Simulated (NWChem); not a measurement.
```
             SMILES       formula  geometry optimised at
-  ----------------  ------------  ---------------------
A  FC(F)(C(F)(F)F)F          C2F6          PBE0/def2-SVP
B             C=CBr        C2H3Br          PBE0/def2-SVP
C            [Si]=S  SiS, singlet          PBE0/def2-SVP
D        FC(F)(F)Cl         CClF3          PBE0/def2-SVP
```

Problem. Rank by dipole moment, lowest first, as NWChem gives it at M06-2X/def2-TZVPD. Flexible species stand in one conformer each, which need not be the lowest.

Solution. A (0.00 D), D (0.40 D), B (1.47 D), C (2.00 D)
